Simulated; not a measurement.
Reactions of BFH4OSn (`O[BH][SnH2][F]`).

Isolated molecules relaxed with PBE0-D4/def2-TZVP; ΔE leaves out vibrations. CBS: MP2 limit from def2 TZ/QZ plus the TZ coupled-cluster correction, frozen cores. This one scheme is used for every species. Functionals use def2-TZVPP. B3LYP here is the variant with VWN-RPA as its local correlation; programs differ in this. def2 core potentials past Kr. For Br, Ga, Ge, I, Sn outer-core shells are correlated without core-valence functions, which leaves a few kJ/mol of doubt a bond. Scalar relativity is left out up to krypton. Each species was taken in one conformer, which may not be the lowest. Close contacts that the SMILES don't draw, and that count in the energies: S···B 2.14 Å in `BCSBO`.

```
                                                                   reaction  B3LYP-D4 (eV)  MP2/CBS(def2) (eV)  ωB97X-V (eV)  PBE-D4 (eV)  CCSD(T)/CBS(def2) (eV)
                 `O[BH][SnH2][F]` + `CCCCBr` → `OBCCBr` + `C[CH2][SnH2][F]`          -0.19               -0.25         -0.20        -0.12                   -0.22
                            `O[BH][SnH2][F]` + H₂S → `[F][SnH2][SH]` + `BO`          -0.59               -0.67         -0.60        -0.51                   -0.61
                            `O[BH][SnH2][F]` + HBr → `[F][SnH2][Br]` + `BO`          -1.01               -1.09         -1.03        -0.88                   -1.04
   `O[BH][SnH2][F]` + `NC(F)(F)[SiH3]` → `NC(F)([SiH3])BO` + `[F][SnH2][F]`          -1.07               -1.19         -1.07        -0.97                   -1.10
`O[BH][SnH2][F]` + `[OH][GaH][GeH3]` → `O[BH][GaH][GeH3]` + `[OH][SnH2][F]`           0.75                0.76          0.72         0.78                    0.72
                   `O[BH][SnH2][F]` + `C=C(N)S` → `C=C(N)SBO` + `[F][SnH3]`          -0.88               -0.90         -0.91        -0.87                   -0.87
                            `O[BH][SnH2][F]` + CH₃OH → `COBO` + `[F][SnH3]`          -1.41               -1.35         -1.43        -1.27                   -1.35
           `O[BH][SnH2][F]` + `CCS[SiH3]` → `OBCS[SiH3]` + `[CH3][SnH2][F]`          -0.28               -0.36         -0.32        -0.21                   -0.33
    `O[BH][SnH2][F]` + `[CH3][AlH][I]` → `[F][SnH2][I]` + `[CH3][AlH][BH]O`           1.08                1.16          1.07         1.10                    1.09
                   `O[BH][SnH2][F]` + `BCSCF` → `BCSBO` + `F[CH2][SnH2][F]`          -0.88               -1.03         -0.88        -1.00                   -0.95
```

Largest T1 diagnostic: 0.015, for `O[BH][SnH2][F]`.

Wall times of runs on species here (2 to 14 atoms): PBE-D4/def2-TZVPP single point (29 runs), 0.2 to 8 s each on 2 to 4 threads, plus one NVIDIA H100 GPU for 2 of the runs; B3LYP-D4/def2-TZVPP single point (29 runs), 0.25 to 12 s each on 2 to 4 threads, plus one NVIDIA H100 GPU for 2 of the runs; PBE0-D4/def2-TZVP relaxation (29 runs), 0.6 s to 4.4 min each on 2 to 4 threads, plus one NVIDIA H100 GPU for 2 of the runs; PBE0-D4/def2-TZVP vibrational analysis (24 runs), 2.9 s to 6.6 min each on 2 to 4 threads, plus one NVIDIA H100 GPU for one of the runs. They ran on various AMD EPYC, Arm Neoverse and Intel Xeon processors (where recorded). Some hosts and some GPUs were shared, so the times are rough. The program was a development build.
